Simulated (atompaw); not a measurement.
**LDA (PW92) PAW (atompaw) dataset for Cm (Z = 96), scalar-relativistic all-electron reference.**

- Element: curium (Cm)
- Generator: atompaw 4.2.0.5
- Type: PAW
- Functional: LDA (PW92)
- Relativity: scalar-relativistic
- Frozen core: [Rn] 5f7
- Valence charge: 3
- Reference configuration: 6d1.5 7s1.5 7p0
- Partial waves: 7s (bound): rc 3.00 bohr; 7s channel at 0.05 Ry: rc 3.00 bohr; 7p (bound, empty): rc 3.00 bohr; 7p channel at 1.7 Ry: rc 3.00 bohr; 6d (bound): rc 2.30 bohr; 6d channel at 5.2 Ry: rc 2.30 bohr
- Local potential: vpsmatchnc scheme with l = 3 at -0.5 Ry, radius 2.80 bohr
- Core correction: smooth core density matched at 1.95 bohr
- Augmentation charge: besselshape compensation charge, radius 2.25 bohr; PAW radius 3.00 bohr; waves and projectors: custom rrkj vanderbiltortho

All-electron outer shells of the reference configuration (LDA (PW92), scalar-relativistic, ld1.x):

```tsv
shell	level (eV)	outermost node (bohr)	outermost maximum (bohr)
6p	-25.72	0.82	1.49
5f	-6.52	0.40	0.91
7s	-4.57	1.60	3.23
6d	-1.97	0.98	2.28
7p	-1.15	2.06	4.88
```

(1) Is a potential produced?

Answers

(1) No. atompaw 4.2.0.5 stopped with "atompaw: The overlap operator has at least one negative eigenvalue!": the overlap operator built from these waves and projectors is not positive definite.

The atompaw run behind this lasted 8.9 s of wall time on one thread (processor not recorded).
